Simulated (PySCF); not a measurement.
The aim was a calculation of CH3O3Re, triplet, geometry from GFN2-xTB (such geometries of metal compounds can be far from the true shape) (the multiplicity is a formal guess) (core potentials on Re) with SCAN/def2-SV(P) (PySCF).

PySCF was given this input:
```python
from pyscf import gto, scf, dft

mol = gto.Mole()
mol.atom = '''
    Re    0.03195556   -0.12053854   -0.12344557
    O     1.45767432    0.66095690   -0.56814494
    O     0.67911733   -0.77031636    1.40556728
    O    -1.41120364   -0.68482651   -0.69523628
    C    -0.86361665    1.61668092    0.84836389
    H    -0.07912932    2.16611947    1.36614474
    H    -1.60794345    1.27507451    1.56674822
    H    -1.33259851    2.25259882    0.09785253
'''
mol.basis = 'def2-sv(p)'
mol.ecp = {'Re': 'def2-sv(p)'}
mol.spin = 4
mol.verbose = 4
mol.build()

mf = dft.UKS(mol)
mf.xc = 'scan'
mf.kernel()
mf.analyze()
```

Output, abridged:

```
PySCF version 2.14.0

[INPUT] verbose = 4
[INPUT] num. atoms = 8
[INPUT] num. electrons = 48
[INPUT] charge = 0
[INPUT] spin (= nelec alpha-beta = 2S) = 4
[INPUT] symmetry False subgroup None
[INPUT] Mole.unit = angstrom
[INPUT] Symbol           X                Y                Z      unit          X                Y                Z       unit  Magmom
[...]
nuclear repulsion = 225.464339124723
number of shells = 41
number of NR pGTOs = 158
number of NR cGTOs = 87
basis = def2-sv(p)
ecp = {'Re': 'def2-sv(p)'}

******** <class 'pyscf.dft.uks.UKS'> ********
method = UKS
initial guess = minao
damping factor = 0
level_shift factor = 0
DIIS = <class 'pyscf.scf.diis.CDIIS'>
diis_start_cycle = 1
diis_space = 8
diis_damp = 0
SCF conv_tol = 1e-09
SCF conv_tol_grad = None
SCF max_cycles = 50
direct_scf = True
direct_scf_tol = 1e-13
number electrons alpha = 26  beta = 22
XC library pyscf.dft.libxc version 7.1.2
    S. Lehtola, C. Steigemann, M. J. T. Oliveira, and M. A. L. Marques,  SoftwareX 7, 1–5 (2018)
XC functionals = scan
    J. Sun, A. Ruzsinszky, and J. P. Perdew,  Phys. Rev. Lett. 115, 036402 (2015)
    J. Sun, A. Ruzsinszky, and J. P. Perdew,  Phys. Rev. Lett. 115, 036402 (2015)
radial grids:
    Treutler-Ahlrichs [JCP 102, 346 (1995); DOI:10.1063/1.469408] (M4) radial grids

becke partition: Becke, JCP 88, 2547 (1988); DOI:10.1063/1.454033
pruning grids: <function nwchem_prune>
grids dens level: 3
symmetrized grids: False
atomic radii adjust function: <function treutler_atomic_radii_adjust>
small_rho_cutoff = 0
Set gradient conv threshold to 3.16228e-05
tot grids = 110096
init E= -331.369777217227

cycle= 1 E= -342.765438969225  delta_E= -11.4  |g|=  1.1  |ddm|= 5.76

cycle= 2 E= -335.545872847254  delta_E= 7.22  |g|= 3.44  |ddm|= 7.55

cycle= 3 E= -342.567639551532  delta_E= -7.02  |g|= 1.14  |ddm|= 7.23

cycle= 4 E= -342.720570459874  delta_E= -0.153  |g|= 1.08  |ddm|= 2.31

cycle= 5 E= -343.276968508817  delta_E= -0.556  |g|= 0.449  |ddm|= 1.47

cycle= 6 E= -342.922686788218  delta_E= 0.354  |g|= 0.988  |ddm|= 1.29

cycle= 7 E= -343.368223057778  delta_E= -0.446  |g|= 0.104  |ddm|= 0.987

cycle= 8 E= -343.372071959576  delta_E= -0.00385  |g|= 0.0584  |ddm|= 0.115

cycle= 9 E= -343.37356906473  delta_E= -0.0015  |g|= 0.0367  |ddm|= 0.0917

cycle= 10 E= -343.374206077676  delta_E= -0.000637  |g|= 0.0169  |ddm|= 0.061

cycle= 11 E= -343.374364249291  delta_E= -0.000158  |g|= 0.00496  |ddm|= 0.022

[...]
converged SCF energy = -343.374420935971  <S^2> = 6.030087  2S+1 = 5.0120203
Total Energy =                        -343.374420935970534
[...]
spin_pop of  0 Re 5dx2-y2    0.15045
spin_pop of  0 Re 6dxy      0.03541
spin_pop of  0 Re 6dyz      0.01286
spin_pop of  0 Re 6dz^2     0.03397
spin_pop of  0 Re 6dxz      0.04767
spin_pop of  0 Re 6dx2-y2    0.03518
spin_pop of  1 O 1s        0.00002
spin_pop of  1 O 2s        0.01420
spin_pop of  1 O 3s        0.00187
spin_pop of  1 O 2px       0.12451
spin_pop of  1 O 2py       0.21220
spin_pop of  1 O 2pz       0.48102
spin_pop of  1 O 3px       0.00118
spin_pop of  1 O 3py       0.01321
spin_pop of  1 O 3pz      -0.00254
spin_pop of  1 O 3dxy      0.00046
spin_pop of  1 O 3dyz      0.00035
spin_pop of  1 O 3dz^2     0.00003
spin_pop of  1 O 3dxz      0.00013
spin_pop of  1 O 3dx2-y2    0.00030
spin_pop of  2 O 1s       -0.00001
spin_pop of  2 O 2s        0.01112
spin_pop of  2 O 3s       -0.00068
spin_pop of  2 O 2px       0.62250
spin_pop of  2 O 2py       0.27339
spin_pop of  2 O 2pz       0.08092
spin_pop of  2 O 3px       0.00121
spin_pop of  2 O 3py       0.00398
spin_pop of  2 O 3pz       0.00453
spin_pop of  2 O 3dxy      0.00017
spin_pop of  2 O 3dyz      0.00025
spin_pop of  2 O 3dz^2     0.00037
spin_pop of  2 O 3dxz      0.00037
spin_pop of  2 O 3dx2-y2    0.00017
spin_pop of  3 O 1s        0.00002
spin_pop of  3 O 2s        0.01405
spin_pop of  3 O 3s        0.00108
spin_pop of  3 O 2px       0.16332
spin_pop of  3 O 2py       0.17094
spin_pop of  3 O 2pz       0.25082
spin_pop of  3 O 3px       0.00350
spin_pop of  3 O 3py       0.00428
spin_pop of  3 O 3pz      -0.00051
spin_pop of  3 O 3dxy      0.00012
spin_pop of  3 O 3dyz      0.00039
spin_pop of  3 O 3dz^2     0.00013
spin_pop of  3 O 3dxz      0.00031
spin_pop of  3 O 3dx2-y2    0.00028
spin_pop of  4 C 1s        0.00000
spin_pop of  4 C 2s       -0.01008
spin_pop of  4 C 3s        0.00003
spin_pop of  4 C 2px      -0.00876
spin_pop of  4 C 2py      -0.03990
spin_pop of  4 C 2pz      -0.01616
spin_pop of  4 C 3px       0.01059
spin_pop of  4 C 3py       0.00630
spin_pop of  4 C 3pz       0.01832
spin_pop of  4 C 3dxy      0.00056
spin_pop of  4 C 3dyz      0.00097
spin_pop of  4 C 3dz^2     0.00150
spin_pop of  4 C 3dxz      0.00037
spin_pop of  4 C 3dx2-y2    0.00157
spin_pop of  5 H 1s        0.00678
spin_pop of  5 H 2s       -0.00053
spin_pop of  6 H 1s        0.00962
spin_pop of  6 H 2s        0.00137
spin_pop of  7 H 1s        0.00792
spin_pop of  7 H 2s        0.00209
In total            26.00000 | 22.00000
Dipole moment(X, Y, Z, Debye): -0.38694,  0.47587, -0.67445
```

Problem. Why isn't this the intended calculation, and what should change?

Solution. The spin was typed as 4, another state of the same parity. The run ends without an error, but with the wrong result: -343.37442 Eh against -343.53299 Eh for the correct input (99.5 kcal/mol). Signs: electrons (alpha, beta) 26, 22 in place of 25, 23; <S^2> 6.03 in place of 2.02. Mend: spin=2.
```diff
 mol.ecp = {'Re': 'def2-sv(p)'}
-mol.spin = 4
+mol.spin = 2
 mol.build()
```
